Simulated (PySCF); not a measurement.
Unknown: peak-picked proton spectrum

Formula C₆H₆BrN. The spectrum was simulated from the full spin Hamiltonian at 200 MHz with 1.2 Hz Lorentzian lines, from shifts rounded to 0.01 ppm and J to 0.1 Hz, couplings under 1 Hz left out. Exchangeable protons (2H) are left uncoupled and out of the list.

Maxima in ppm (height), grouped by integral:
1H: 7.446 (59), 7.441 (61), 7.401 (66), 7.395 (69)
1H: 7.187 (28), 7.182 (27), 7.143 (58), 7.102 (39), 7.096 (37)
2H: 6.715 (35), 6.709 (40), 6.668 (60), 6.664 (48), 6.623 (100), 6.580 (62), 6.574 (57)

$^{13}$C{$^{1}$H} NMR (computed): δ 149.6 (C), 139.1 (CH), 134.1 (CH), 121.8 (C), 121.7 (CH), 117.0 (CH).

No solvent model, single conformer, relativity neglected, averaged over atoms made equivalent by symmetry, fast rotation or ring inversion. Shielding tensors at PBE0/pcSseg-1 (GIAO); PBE0-D3(BJ)/def2-SVP structure; B3LYP/pcJ-1 (pcSseg-1 on Br) coupling constants (spin–dipole term only in couplings to heteroatoms); PySCF 2.14.0 with density-fitted response routines.

References, each an isolated molecule treated in the same way: TMS for $^{1}$H (σref 31.27) and $^{13}$C (σref 184.41).

(1) Analyse the multiplets.

(2) What is the compound?

Results:

(1) $^{1}$H NMR (200 MHz, computed): δ 7.42 (dd, J = 9.2, 1.2 Hz, 1H), 7.14 (ddd, J = 8.9, 8.2, 1.2 Hz, 1H), 6.67 (ddd, J = 9.2, 8.2, 1.2 Hz, 1H), 6.60 (dd, J = 8.9, 1.2 Hz, 1H), 3.76 (br s, 2H). These are first-order names from the parameters used; overlap and second-order distortion can hide them in the list.

(2) `c1ccc(N)c(Br)c1`.

Structure with atom numbers: `[NH2:1][c:2]1[cH:3][cH:4][cH:5][cH:6][c:7]1[Br:8]`. Each H is labelled by its parent atom.

- δ 7.42: H(C6), hydrogen on an aromatic CH, coupled to H(C5) (9.2 Hz), H(C4) (1.2 Hz).
- δ 7.14: H(C4), hydrogen on an aromatic CH, coupled to H(C3) (8.9 Hz), H(C5) (8.2 Hz), H(C6) (1.2 Hz).
- δ 6.67: H(C5), hydrogen on an aromatic CH, coupled to H(C6) (9.2 Hz), H(C4) (8.2 Hz), H(C3) (1.2 Hz).
- δ 6.60: H(C3), hydrogen on an aromatic CH, coupled to H(C4) (8.9 Hz), H(C5) (1.2 Hz).
- δ 3.76: H(N1), hydrogen on an aniline-type nitrogen.

The data come from this structure; uniqueness wasn't tested.

The calculation has no spin–orbit term, so carbons bonded to Br come out too deshielded (the heavy-atom effect is absent). The OH or NH signal is concentration- and solvent-dependent in practice; the value given is the gas-phase one. Splittings below 1 Hz are ignored in the labels, and close J values are merged. Unscaled 3J(H,H) at this level run about 10 % above measured values. Shifts are as computed. Against solution values, carbons near 30 ppm lie about +2 ppm off and those near 130 ppm about +5 ppm; carbons on Br a further +13 ppm. Of 1211 compounds with measured shifts, 218 miss one by over three times the rms of a fit or turn the order of signals round; such compounds aren't used in these exercises.

Of two timed runs behind this (inputs of 14 atoms), the shorter needed 23 s of wall time and the longer 73 s, on one thread (processor not recorded). Of these: PBE0/pcSseg-1 NMR shielding, 23 s.
